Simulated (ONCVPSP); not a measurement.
## Cutoff test, Cm (Z = 96), ONCV

```
Element                 : Cm
Generator               : ONCVPSP 4.0.1
Type                    : optimised norm-conserving Vanderbilt (ONCV)
Functional              : LDA (Perdew-Wang 92)
Relativity              : scalar-relativistic
Frozen core             : [Xe] 4f14 5d10
Valence charge          : 18
Reference configuration : 5f7 6s2 6p6 6d1 7s1 (charge +1)
Partial waves           : 6s+7s: rc 2.50 bohr, ncon 4, nbas 7, qcut 5.3 1/bohr, 3 projectors, debl 1.5 Ha; 6p: rc 2.85 bohr, ncon 5, nbas 8, qcut 4.1 1/bohr, 2 projectors, debl 1.4 Ha; 6d: rc 2.45 bohr, ncon 4, nbas 8, qcut 3.8 1/bohr, 2 projectors, debl 2.6 Ha; 5f: rc 1.10 bohr, ncon 4, nbas 7, qcut 11 1/bohr, 2 projectors, debl 2.6 Ha
Local potential         : polynomial inside 1.00 bohr (lpopt 5, dvloc0 4 Ha)
Core correction         : none
```

In the p channel the program set the typed energies aside and used -1.198, 0.050 Ha.

For each optimised wave give the share of its norm inside rc, the residual kinetic energy above qcut (Ha) and the cutoffs (Ha) for errors of 10, 1, 0.1 and 0.01 mHa per electron.

| wave | norm inside rc | residual KE | 10 mHa | 1 mHa | 0.1 mHa | 0.01 mHa |
| --- | --- | --- | --- | --- | --- | --- |
| 6s | 0.987 | 3.9e-07 | 3.8 | 8.4 | 10.5 | 12.1 |
| 7s | 0.169 | 3.3e-06 | 3.3 | 8.9 | 11.3 | 13.5 |
| s projector 3 | 0.127 | 2.4e-05 | 7.2 | 10.6 | 12.9 | 16.1 |
| 6p | 0.964 | 1.3e-05 | 4.4 | 5.7 | 6.9 | 13.2 |
| p projector 2 | 0.071 | 2.9e-05 | 3.3 | 4.7 | 5.9 | 15.6 |
| 6d | 0.436 | 5.1e-05 | 4.1 | 5.6 | 7.0 | 10.6 |
| d projector 2 | 0.167 | 5.2e-04 | 6.0 | 7.4 | 20.9 | 47.3 |
| 5f | 0.491 | 2.7e-03 | 53.5 | 88.0 | 159.9 | 189.1 |
| f projector 2 | 0.053 | 1.0e-03 | 48.0 | 60.8 | 95.3 | 158.1 |

The occupied waves need 88 Ha and 160 Ha for 1 and 0.1 mHa. Note: ghosts flagged at negative energy: s at -184.6 eV, p at -72.2 eV; GHOST(+) flagged for d at 75.8 eV. A true bound ghost makes a file unfit for plane-wave use.

The ONCVPSP run behind this needed 8.7 s of wall time on one thread (processor not recorded).
